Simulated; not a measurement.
Input (B3LYP-D3(BJ)/def2-TZVP):

Input:
```yaml
crystal:
  periodic: [false, false, false]
  atoms:
    - {symbol: Ta, position_ang: [0.26283129, 0.30062442, 0.39477109]}
    - {symbol: O, position_ang: [1.56959606, -0.45069104, -0.47001178]}
    - {symbol: O, position_ang: [-0.70710429, -0.81205620, 1.31158287]}
    - {symbol: Cl, position_ang: [-1.12543135, 1.03553923, -1.22296651]}
basis:
  gaussian:
    orbitals: def2-TZVP
hamiltonian:
  xc: b3lyp
  dispersion: d3bj
relax: {f_tol: 0.002, max_steps: 150}
```

Output:

```
Functional definition: B3LYP
integrals: 0.06 GiB planned
939 factors; their error is unknown
mean field: 0.51 GiB planned
mean field evaluation 1: about -18154.5264 eV, gradient 1.1e2 eV
mean field evaluation 2: about -17807.2779 eV, gradient 3.5e2 eV
mean field evaluation 4: about -18174.4504 eV, gradient 1.4e1 eV
mean field evaluation 8: about -18174.8478 eV, gradient 5.5e-1 eV
mean field evaluation 16: about -18174.8885 eV, gradient 3.1e-4 eV
mean field -18174.88848159 eV, -667.9148323167 hartree, gradient 6.2e-5 eV, S^2 0.000000; 0 other end points of the search recorded, 0 dependent functions left out
the calculation of the forces begins
reference -18174.88871072 eV, -667.9148407371 hartree; 23, 23 occupied and 116, 116 virtual orbitals, 939 factors
relax step   1: F+E_penalty+E_count = -18175.06742921 eV  Δ(F+E_penalty+E_count) = +0.000e0 eV  max|allowed force component| = 7.946e-1 eV/Å  Δτ_max = 0.0000 Å  (31 SCF iters, accepted)
these checks for a lower state are left out or cut short: starts, cluster_reference, orbital_swaps, neighbouring_geometries, increment
integrals: 0.06 GiB planned
939 factors; their error is unknown
mean field: 0.51 GiB planned
mean field -18174.98290418 eV, -667.9183022827 hartree, gradient 2.2e-5 eV, S^2 0.000000; 0 other end points of the search recorded, 0 dependent functions left out
the calculation of the forces begins
reference -18174.98313582 eV, -667.9183107954 hartree; 23, 23 occupied and 116, 116 virtual orbitals, 939 factors
relax step   2: F+E_penalty+E_count = -18175.15487312 eV  Δ(F+E_penalty+E_count) = -8.744e-2 eV  max|allowed force component| = 1.889e0 eV/Å  Δτ_max = 0.1965 Å  (44 SCF iters, accepted)
these checks for a lower state are left out or cut short: starts, cluster_reference, orbital_swaps, neighbouring_geometries, increment
integrals: 0.06 GiB planned
939 factors; their error is unknown
mean field: 0.51 GiB planned
mean field evaluation 32: about -18175.0363 eV, gradient 7.1e-5 eV
mean field -18175.03633201 eV, -667.9202657192 hartree, gradient 1.4e-5 eV, S^2 0.000000; 0 other end points of the search recorded, 0 dependent functions left out
the calculation of the forces begins
reference -18175.03656315 eV, -667.9202742135 hartree; 23, 23 occupied and 116, 116 virtual orbitals, 939 factors
relax step   3: F+E_penalty+E_count = -18175.21059268 eV  Δ(F+E_penalty+E_count) = -5.572e-2 eV  max|allowed force component| = 5.129e-1 eV/Å  Δτ_max = 0.0588 Å  (39 SCF iters, accepted)
these checks for a lower state are left out or cut short: starts, cluster_reference, orbital_swaps, neighbouring_geometries, increment
integrals: 0.06 GiB planned
939 factors; their error is unknown
mean field: 0.51 GiB planned
mean field -18175.04136299 eV, -667.9204506045 hartree, gradient 7.2e-6 eV, S^2 0.000000; 0 other end points of the search recorded, 0 dependent functions left out
the calculation of the forces begins
reference -18175.04159418 eV, -667.9204591004 hartree; 23, 23 occupied and 116, 116 virtual orbitals, 939 factors
relax step   4: F+E_penalty+E_count = -18175.21577735 eV  Δ(F+E_penalty+E_count) = -5.185e-3 eV  max|allowed force component| = 1.182e-1 eV/Å  Δτ_max = 0.0233 Å  (35 SCF iters, accepted)
these checks for a lower state are left out or cut short: starts, cluster_reference, orbital_swaps, neighbouring_geometries, increment
integrals: 0.06 GiB planned
939 factors; their error is unknown
mean field: 0.51 GiB planned
mean field -18175.04219576 eV, -667.9204812083 hartree, gradient 1.6e-5 eV, S^2 0.000000; 0 other end points of the search recorded, 0 dependent functions left out
the calculation of the forces begins
reference -18175.04242697 eV, -667.9204897050 hartree; 23, 23 occupied and 116, 116 virtual orbitals, 939 factors
relax step   5: F+E_penalty+E_count = -18175.21651955 eV  Δ(F+E_penalty+E_count) = -7.422e-4 eV  max|allowed force component| = 7.069e-3 eV/Å  Δτ_max = 0.0078 Å  (33 SCF iters, accepted)
these checks for a lower state are left out or cut short: starts, cluster_reference, orbital_swaps, neighbouring_geometries, increment
integrals: 0.06 GiB planned
939 factors; their error is unknown
mean field: 0.51 GiB planned
mean field -18175.04217392 eV, -667.9204804055 hartree, gradient 2.4e-5 eV, S^2 0.000000; 0 other end points of the search recorded, 0 dependent functions left out
the calculation of the forces begins
reference -18175.04240512 eV, -667.9204889018 hartree; 23, 23 occupied and 116, 116 virtual orbitals, 939 factors
relax step   6: F+E_penalty+E_count = -18175.21652426 eV  Δ(F+E_penalty+E_count) = -4.712e-6 eV  max|allowed force component| = 2.488e-4 eV/Å  Δτ_max = 0.0005 Å  (36 SCF iters, accepted)
integrals: 0.06 GiB planned
939 factors; their error is unknown
mean field: 0.51 GiB planned
mean field evaluation 64: about -18174.9912 eV, gradient 2.4e0 eV
mean field -18175.04217392 eV, -667.9204804055 hartree, gradient 2.7e-5 eV, S^2 0.000000; 1 other end points of the search recorded, 0 dependent functions left out
the calculation of the forces begins
reference -18175.04240512 eV, -667.9204889018 hartree; 23, 23 occupied and 116, 116 virtual orbitals, 939 factors
Total energy: -18175.21675545 eV, -667.9268961585 hartree
Atom 0 at     0.225611     0.309156     0.350325 Å, force     0.000203    -0.000026     0.000249 eV/Å
Atom 1 at     1.574523    -0.512047    -0.372249 Å, force    -0.000048    -0.000006    -0.000028 eV/Å
Atom 2 at    -0.601657    -0.859037     1.333690 Å, force    -0.000017    -0.000001    -0.000055 eV/Å
Atom 3 at    -1.198586     1.135345    -1.298390 Å, force    -0.000138     0.000033    -0.000166 eV/Å
Dipole moment:     0.207027     1.014974     0.470540 e Å
```
